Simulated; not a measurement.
`C[SiH2]SP` and `CCS[SiH2]C` differ in one atom or group.

PBE0-D4/def2-TZVP geometries, multiplicity 1. Each molecule was computed in one conformer, which needn't be the lowest.

```csv
property,`C[SiH2]SP`
HOMO–LUMO gap (PBE/def2-TZVPP) / eV,4.77
HOMO energy (PBE/def2-TZVPP) / eV,-6.16
LUMO energy (ωB97M-V/def2-TZVPP) / eV,1.43
size of the dipole moment (PBE/def2-TZVPP) / D,1.64
size of the dipole moment (ωB97M-V/def2-TZVPP) / D,1.61
HOMO–LUMO gap (ωB97M-V/def2-TZVPP) / eV,10.94
```

Problem. What does the change do to each property? (Best estimate.)

Solution. The calculation gave: 
```
                                          property  `CCS[SiH2]C`  shift
               HOMO–LUMO gap (PBE/def2-TZVPP) / eV          4.90   0.13
                 HOMO energy (PBE/def2-TZVPP) / eV         -5.56   0.60
             LUMO energy (ωB97M-V/def2-TZVPP) / eV          1.89   0.46
    size of the dipole moment (PBE/def2-TZVPP) / D          0.79  -0.85
size of the dipole moment (ωB97M-V/def2-TZVPP) / D          0.85  -0.76
           HOMO–LUMO gap (ωB97M-V/def2-TZVPP) / eV         10.84  -0.10
```

With PBE0 the HOMO rises by 0.61 eV and the LUMO rises by 0.69 eV, so the gap widens by about 0.08 eV. PBE moves the HOMO by 0.60 eV and ωB97M-V by 0.57 eV. Dipoles are sizes alone; their direction can turn.

Positive LUMOs are unbound, so they and the gaps depend on the basis.

Wall times of runs on species here (11 to 15 atoms): PBE0-D4/def2-TZVPP single point (2 runs), 2.1 to 3 s each on 2 to 4 threads, plus one NVIDIA H100 GPU for one of the runs; PBE0-D4/def2-TZVP vibrational analysis, 1.8 min on 4 threads. They ran on AMD EPYC 7R13 or Arm Neoverse V2. The hosts and some GPUs were shared with other jobs. The program was a development build.
